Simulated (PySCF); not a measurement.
# Calculated properties of `C[C@@H]1C[SiH2][C@@H](F)[C@@H](F)O1`

C5H10F2OSi.
Z-matrix (Å and degrees, PBE0-D3(BJ)/def2-SVP geometry), rows numbered from 1:
```
C 
C   1  1.5131
C   2  1.5301  1  112.90
Si  3  1.8894  2  111.57  1  -172.48
C   4  1.9062  3  100.30  2    42.42
F   5  1.3788  4  113.78  3  -166.64
C   5  1.5225  4  109.58  3   -43.91
F   7  1.3759  5  108.35  4   -64.11
O   7  1.3732  5  112.64  4    58.80
H   1  1.1007  2  110.27  3    60.86
H   1  1.0995  2  110.36  3  -179.48
H   1  1.0994  2  110.46  3   -59.16
H   2  1.1039  1  109.04  3   121.34
H   3  1.1041  2  109.26  1   -52.20
H   3  1.1023  2  109.54  1    64.49
H   4  1.4903  3  112.34  2   -75.61
H   4  1.4927  3  112.51  2   160.22
H   5  1.1057  4  108.79  3    72.07
H   7  1.1035  5  110.62  4   178.68
```

Structural features include: ether, C–F bond, Si–H bond and C–Si bond.

**PBE0-D3(BJ)/def2-SVP geometry optimisation, gas phase (PySCF)**

```
Point group                  : C1
Rotational constants A, B, C : 2.111, 1.129, 0.862 GHz
```

PBE0/def2-SVPD ground state, ΔSCF and vertical TDDFT (core frozen in the response) (PySCF):

```
Dipole moment                                                     : 2.88 D
HOMO energy                                                       : -7.94 eV
LUMO energy                                                       : 0.22 eV
HOMO–LUMO gap                                                     : 8.16 eV
Lowest singlet excitation                                         : 7.01 eV (177 nm, f = 0.007)
Strongest line among the 10 lowest singlet transitions            : S3 at 7.82 eV (159 nm, f = 0.053)
Lowest triplet excitation (Tamm–Dancoff)                          : 6.67 eV
Static isotropic polarisability                                   : 89.7 au
Vertical ionisation energy                                        : 9.79 eV
Electronic spatial extent ⟨r²⟩ about the centre of nuclear charge : 1403 bohr²
```

From PBE0/pcSseg-1 ground state and GIAO shieldings, non-relativistic (PySCF):

```
Lowest Hirshfeld atomic charge                              : -0.17 e on C3
Highest Hirshfeld atomic charge                             : +0.33 e on Si4
13C chemical shifts (computed TMS as zero) by class         : 109.5 (C7), 83.8 (C5), 64.3 (C2), 26.7 (C1), 17.0 (C3) ppm
1H chemical shifts (computed TMS as zero) by class          : 5.87 (H19), 4.42 (H16), 4.28 (H18), 4.24 (H17), 4.10 (H13), 1.30 (H10/H11/H12), 0.76 (H15), 0.70 (H14) ppm
Isotropic shieldings of nuclei other than C and H, by class : 220 (O9), 338 (F8), 434 (F6), 400 (Si4) ppm
Mayer bond orders between heavy atoms                       : C1–C2 1.06, C2–C3 1.00, C3–Si4 0.90, Si4–C5 0.84, C5–F6 0.86, C5–C7 0.99, C7–F8 0.88, C7–O9 1.01, O9–C2 0.85
```

From delta-SCF UKS SCAN, pcX-2 on the ionised atom, pcseg-1 elsewhere, spin-free X2C; 2p3/2 from a spin–orbit splitting computed afterwards within the 2p shell (PySCF):

```
Core binding energies : Si2p3/2 106.7 (Si4), C1s 290.5 (C3), C1s 290.8 (C1), C1s 292.4 (C2), C1s 292.5 (C5), C1s 294.5 (C7), O1s 538.8 (O9), F1s 692.3 (F6), F1s 692.4 (F8), Si1s 1846.4 (Si4) eV
```

Monoisotopic mass from the formula: 152.0469 u.

The rotational constants make it an asymmetric top with κ = (2B − A − C)/(A − C) = -0.57, nearer the prolate limit (−1). The vertical singlet–triplet gap S1 − T1 is 0.34 eV (TDDFT singlet less Tamm–Dancoff triplet; S1: HOMO→LUMO, weight 0.95; T1: HOMO→LUMO, weight 0.78). S1 lies 1.15 eV below the HOMO–LUMO gap; its leading configuration is HOMO→LUMO, weight 0.95. The 10 singlets span 7.01 to 8.39 eV, and their oscillator strengths add up to 0.21. The polarisability is 13.29 Å³ as a volume (1 au = 0.148185 Å³), or 1.12 au for each of the 80 electrons. In atomic units the dipole is 1.13 e·bohr (1 au = 2.5417 D). With B = h/(8π²I), that is 505.379 GHz u Å² over I, the principal moments of inertia are 239.4, 447.6 and 586.1 u Å² (most abundant isotopes).

One conformer (not necessarily the lowest) at the PBE0-D3(BJ)/def2-SVP geometry, without solvent or vibrations. NMR classes are plain means over equivalent atoms (diastereotopic ones count apart unless rotation or inversion swaps them), as if these changed places fast; in this geometry the members of some classes differ.

Cost: 4 timed runs behind this (inputs of 19 atoms) took 48 s to 7.8 min of wall time each, on one thread of Arm Neoverse V1. Among them: PBE0/pcSseg-1 NMR shielding, 48 s; PBE0-D3(BJ)/def2-SVP geometry optimisation, 2.3 min; TDDFT PBE0/def2-SVPD, 7.8 min. This isn't a like-for-like benchmark. The hosts were shared with other jobs.
